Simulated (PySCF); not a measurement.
NICS in rings of unrelated molecules.

Definitions: NICS(0) = −σiso at the ring centroid; NICS(1) = −σiso and NICS(1)zz = −σzz at ±1 Å along the ring normal z. Level: GIAO PBE0/pcSseg-1 (PySCF, non-relativistic, gas phase) on the GFN2-xTB geometries, one conformer each. Atom numbers follow the mapped SMILES.

Question: Order these rings by mean NICS(1)zz, lowest (most negative) first (ppm).
A. ring C6–C7–C8–C9–C10–C11 in `[F:1][C:2]([F:3])([F:4])[O:5][C:6]1=[CH:7][CH:8]=[CH:9][CH2:10][CH+:11]1` (charge +1)
B. ring C6–C7–C8–C9–C10 in `[CH:1]#[C:2][P@@:3](=[O:4])([OH:5])[CH:6]1[CH2:7][CH2:8][CH2:9][CH2:10]1`
C. ring C3–C4–C5–C6–C7–C8 in `[N:1]#[C:2][c:3]1[cH:4][cH:5][cH:6][cH:7][c:8]1[F:9]`
D. ring C4–C5–C6–C7–C8 in `[N:1]#[C:2]/[CH:3]=[C:4]1/[CH:5]=[CH:6][CH:7]=[C:8]1[F:9]`
E. ring C4–C5–C6–C7–Si8 in `[CH2:1]=[CH:2][CH2:3][C:4]1=[CH:5][CH:6]=[CH:7][SiH2:8]1`
F. ring C3–C4–C6–C7 in `[N:1]#[C:2][C:3]1=[C:4]([F:5])[CH2:6][C@H:7]1[SiH3:8]`
G. ring C2–Si3–C4–C6 in `[CH3:1][C@H:2]1[SiH2:3][C:4]([F:5])=[C:6]1[C:7]#[N:8]`

Answer: C (-27.1), A (-15.5), B (-5.8), F (-3.7), G (0.3), E (3.0), D (8.0).

```
                 SMILES                                                      ring  NICS(0)  NICS(1)  NICS(1)zz   HOMA  rms pucker (Å)  ring atoms with four or more neighbours
           N#Cc1ccccc1F          6-membered carbocycle; formal bonds all aromatic    -10.3    -11.3      -27.1   0.99            0.00                                        0
FC(F)(F)OC1=CC=CC[CH+]1    6-membered carbocycle; formal bonds 2 double, 4 single     -2.5     -7.0      -15.5      –            0.00                                        1
 C#C[P@@](=O)(O)C1CCCC1            5-membered carbocycle; formal bonds all single     -6.0     -4.2       -5.8      –            0.18                                        5
N#CC1=C(F)C[C@H]1[SiH3]    4-membered carbocycle; formal bonds 1 double, 3 single    -10.8     -3.6       -3.7      –            0.01                                        2
C[C@H]1[SiH2]C(F)=C1C#N  4-membered ring with Si; formal bonds 1 double, 3 single     -8.0     -3.6        0.3      –            0.00                                        2
     C=CCC1=CC=C[SiH2]1  5-membered ring with Si; formal bonds 2 double, 3 single      1.9     -1.1        3.0      –            0.00                                        1
      N#C/C=C1/C=CC=C1F    5-membered carbocycle; formal bonds 2 double, 3 single      3.1      0.1        8.0  -0.05            0.00                                        0
```

NICS(0) gives another order. The isotropic NICS(1) ties some rings at the printed digit and otherwise keeps the order. HOMA uses Krygowski's 1993 parameters; it is left out where a ring has a four-coordinate atom, a triple bond, no multiple bond or a kind of bond without parameters. NICS(1) and NICS(1)zz are means over the two faces.

Timing: 7 timed runs behind this (PBE0/pcSseg-1 NMR shielding; inputs of 13 to 21 atoms) needed 25 s to 2.6 min of wall time each (median 53 s), on one thread of various Arm Neoverse and Intel Xeon processors (where recorded). Some hosts were shared with other jobs, which can slow a run.
